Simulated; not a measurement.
Reactions of C₂H₇BO₂Te (`CC[Te]B(O)O`).

Computed with an electronic-structure code on PBE0-D4/def2-TZVP structures; ΔE is electronic, products minus reactants. CBS: MP2 limit from def2 TZ/QZ plus the TZ coupled-cluster correction, frozen cores. This one scheme is used for every species. Functionals use def2-TZVPP. B3LYP here is the variant with VWN-RPA as its local correlation; programs differ in this. def2 core potentials past Kr. For Br, Te outer-core shells are correlated without core-valence functions, which leaves a few kJ/mol of doubt a bond. Scalar relativity is left out up to krypton. Each species was taken in one conformer, which may not be the lowest.

```csv
reaction,CCSD(T)/CBS(def2) (kJ/mol)
`CC[Te]B(O)O` + `CCS` → `CCSB(O)O` + `CC[TeH]`,?
`CC[Te]B(O)O` + `C[SiH2]O` → `C[SiH2]OB(O)O` + `CC[TeH]`,-89
`CC[Te]B(O)O` + H–F → `CF` + `C[Te]B(O)O`,57
`CC[Te]B(O)O` + `N[SiH2]C=O` → `CN[SiH2]C=O` + `C[Te]B(O)O`,39
`CC[Te]B(O)O` + HBr → `OB(O)Br` + `CC[TeH]`,-33
`CC[Te]B(O)O` + `BN[SiH3]` → `CCBN[SiH3]` + `OB(O)[TeH]`,-20
`CC[Te]B(O)O` + H–F → `OB(O)F` + `CC[TeH]`,?
`CC[Te]B(O)O` + `CB(O)F` → `CCOB(C)F` + `OB(O)[TeH]`,56
```

(1) Fill in the missing values. (An estimate is asked.)

Largest T1 diagnostic: 0.014, for `N[SiH2]C=O`.

Results:

(1) The program gave: `CC[Te]B(O)O` + `CCS` → `CCSB(O)O` + `CC[TeH]`: -20.4 kJ/mol; `CC[Te]B(O)O` + H–F → `OB(O)F` + `CC[TeH]`: -93.9 kJ/mol.

Wall-clock times of runs on species here (2 to 15 atoms): PBE0-D4/def2-TZVPP single point (19 runs), 0.15 to 7.5 s each on 2 to 4 threads, plus one NVIDIA H100 GPU for 4 of the runs; PBE0-D4/def2-TZVP vibrational analysis (13 runs), 1.2 s to 2.7 min each on 2 to 4 threads. They ran on various AMD EPYC, Arm Neoverse and Intel Xeon processors (where recorded). Some hosts and some GPUs were shared, and the program was a development build.
